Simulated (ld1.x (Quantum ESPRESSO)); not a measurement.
Building the RRKJ potential for ytterbium (PBE, scalar-relativistic).

| Item | Value |
| --- | --- |
| Element | Yb (Z = 70) |
| Generator | ld1.x (Quantum ESPRESSO) 7.5 |
| Type | norm-conserving RRKJ (Kleinman–Bylander form) |
| Functional | PBE |
| Relativity | scalar-relativistic |
| Frozen core | [Kr] 4d10 |
| Valence charge | 24 |
| Reference configuration | 4f14 5s2 5p6 5d0.5 6s1.5 6p0 |
| Partial waves | 5s (bound): rc 1.20 bohr; 5p (bound): rc 1.85 bohr; 5d (bound): rc 2.75 bohr; 4f (bound): rc 0.70 bohr |
| Local potential | all-electron potential smoothed inside 0.70 bohr (lloc = -1) |
| Core correction | none |
| rho0 | 0.001 |

Occupied shells without a wave of their own: 6s. They enter only through the test configuration that unscreens the potential.

All-electron outer shells of the reference configuration (PBE, scalar-relativistic, ld1.x):

```json
{"shell": "4p", "level (eV)": "-338.11", "outermost node (bohr)": "0.26", "outermost maximum (bohr)": "0.48"}
{"shell": "4d", "level (eV)": "-177.79", "outermost node (bohr)": "0.24", "outermost maximum (bohr)": "0.49"}
{"shell": "5s", "level (eV)": "-54.73", "outermost node (bohr)": "0.58", "outermost maximum (bohr)": "1.07"}
{"shell": "5p", "level (eV)": "-27.26", "outermost node (bohr)": "0.62", "outermost maximum (bohr)": "1.24"}
{"shell": "6s", "level (eV)": "-3.93", "outermost node (bohr)": "1.47", "outermost maximum (bohr)": "3.28"}
{"shell": "4f", "level (eV)": "-2.86", "outermost node (bohr)": "–", "outermost maximum (bohr)": "0.49"}
{"shell": "6p", "level (eV)": "-1.18", "outermost node (bohr)": "1.82", "outermost maximum (bohr)": "4.72"}
{"shell": "5d", "level (eV)": "-0.67", "outermost node (bohr)": "0.70", "outermost maximum (bohr)": "2.15"}
```

**Question.** Does this generation succeed?

**Answer.** No. ld1.x (Quantum ESPRESSO) 7.5 stopped with "run_pseudo: Errors in PS-KS equation": the pseudo-atom solver did not find the valence states with the expected number of nodes, which is the usual sign of a ghost state. Before that it printed "Warning: n=2, l=0 expected 1 nodes, found 2".

The run behind this lasted 1.4 s of wall time on one thread (processor not recorded).
